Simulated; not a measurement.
Stretching the C4–H5 bond in CH8BN (SMILES BC.N) (multiplicity 1 held, fragments rigid). Energies count from the point at 1.094 Å.
Geometry at that point (charge 0, multiplicity 1):
```xyz
11

B      0.472     0.472     0.269
H      0.887     0.391     1.406
H      1.205     1.126    -0.442
C     -1.089     0.844     0.149
H     -1.263     1.857     0.522
H     -1.742     0.187     0.738
H     -1.463     0.832    -0.883
N      0.644    -1.081    -0.319
H      0.084    -1.736     0.219
H      1.614    -1.379    -0.272
H      0.343    -1.136    -1.289
```

Signs of static correlation in cc-pVDZ, with CASSCF(2,2), from runs.

| R (Å) | T1 of restricted CCSD | ⟨S²⟩ of UHF | largest double amplitude of restricted CCSD | weight of the CASSCF reference in MRCISD | CASSCF natural occupations |
|---|---|---|---|---|---|
| 0.875 | 0.007 | 0.000 | 0.028 | 0.880 | 1.99 0.01 |
| 0.984 | 0.007 | 0.000 | 0.028 | 0.879 | 1.99 0.01 |
| 1.094 | 0.007 | 0.000 | 0.028 | 0.879 | 1.98 0.02 |
| 1.203 | 0.008 | 0.000 | 0.028 | 0.879 | 1.98 0.02 |
| 1.312 | 0.008 | 0.000 | 0.028 | 0.879 | 1.96 0.04 |
| 1.476 | 0.009 | 0.000 | 0.048 | 0.879 | 1.94 0.06 |
| 1.640 | 0.011 | 0.000 | 0.093 | 0.879 | 1.91 0.09 |
| 1.914 | 0.017 | ___ | 0.126 | 0.879 | 1.83 0.17 |
| 2.187 | 0.025 | 0.791 | 0.260 | 0.879 | 1.72 0.28 |
| 2.515 | 0.039 | 0.922 | ___ | 0.880 | 1.55 0.45 |
| 2.953 | 0.058 | 0.983 | 0.593 | 0.880 | 1.33 0.67 |
| 3.499 | 0.076 | 1.003 | 0.788 | 0.880 | 1.16 0.84 |

Q: Fill in the missing entries.

A: 
- 1.914, ⟨S²⟩ of UHF: 0.532
- 2.515, largest double amplitude of restricted CCSD: 0.406

Doubts at one or more of the structures used: a restricted determinant that unrestricted orbitals would lower (R-CCSD(T)/cc-pVDZ); other coupled-cluster roots lie near (R-CCSD(T)/cc-pVDZ); T1 above 0.05 (R-CCSD(T)/cc-pVDZ, U-CCSD(T)/cc-pVDZ); a spin-contaminated determinant (U-CCSD(T)/cc-pVDZ); the program's own flag: other amplitudes (U-CCSD(T)/cc-pVDZ).
